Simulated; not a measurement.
Results of a calculation; reference values are marked as such.
Problem. The mean radii <r> (bohr) of the occupied orbitals of an atom or ion are listed with their occupations. Code: a radial shooting solver on a logarithmic mesh with Libxc functionals. Model: scalar-relativistic Kohn-Sham, r2SCAN, spin-unpolarised, spherical densities, finite nucleus; meta-GGA in the generalised Kohn-Sham scheme; Fermi nuclear charge, rms radius of each element as measured or else 0.836 A^(1/3) + 0.57 fm.

| orbital | occ. | <r> |
|---|---|---|
| 1s | 2 | 0.01105 |
| 2s | 2 | 0.04633 |
| 2p | 6 | 0.04520 |
| 3s | 2 | 0.1202 |
| 3p | 6 | 0.1278 |
| 3d | 10 | 0.1173 |
| 4s | 2 | 0.2571 |
| 4p | 6 | 0.2832 |
| 4d | 10 | 0.2925 |
| 4f | 14 | 0.2806 |
| 5s | 2 | 0.5174 |
| 5p | 6 | 0.5904 |
| 5d | 10 | 0.6746 |
| 6s | 2 | 1.106 |
| 6p | 4 | 1.393 |
| 5f | 14 | 0.8865 |
| 7s | 2 | 2.979 |
| 6d | 5 | 2.292 |

Name the element and its charge.

Solution. Z = 105, dubnium, charge 0: Db in [Hg] 5f14 6p4 6d5 7s2. The 1s radius gives Z: for a bare nucleus <r> = (2 gamma + 1)/(2Z) with gamma = sqrt(1 - (Z/c)^2), 0.01088 bohr for Z = 105, and screening makes it slightly larger (0.01105 here). The occupations add up to 105, and the charge is Z minus that.

The calculation behind this took 0.29 s of wall time on one thread (processor not recorded).
